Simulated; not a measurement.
Isolated molecules relaxed with PBE0-D4/def2-TZVP; ΔE leaves out vibrations. CCSD(T)/CBS adds triple-zeta CCSD(T) − MP2 to the extrapolated MP2 energy (def2 sets, frozen cores). This one scheme is used for every species. DFT in def2-TZVPP. Each species was taken in one conformer, which may not be the lowest.

Reaction (formal exchange of groups at the Si–C bond): `C#C[SiH2]CC` + `CBF` → `C#C[SiH2]B(C)F` + `CC`

CCSD(T)/CBS gives +20.7 kJ/mol.

Task: Another level gave +12.1 kJ/mol. Which?
A. MP2/def2-TZVPP
B. PBE/def2-TZVPP
C. B2PLYP/def2-TZVPP
D. PBE0/def2-TZVPP

Result: D. PBE0 12.1, MP2/def2-TZVPP 27.1, PBE 7.4, B2PLYP 19.3 kJ/mol.

Largest T1 diagnostic among the species: 0.013.

From PBE to PBE0 (25 % exact exchange), in def2-TZVPP and without D4, ΔE moves by +4.7 kJ/mol.

CCSD(T)/CBS has its own doubt, a few kJ/mol and more with outer-core shells, so smaller differences from it don't rank the levels.

Wall times of runs on species here: CCSD(T)/def2-TZVPP single point (4 runs), 6 s to 3.6 min each. They ran on 2 to 4 threads of AMD EPYC 7R13 or Arm Neoverse V2 (where recorded). Some shared hosts; development build.
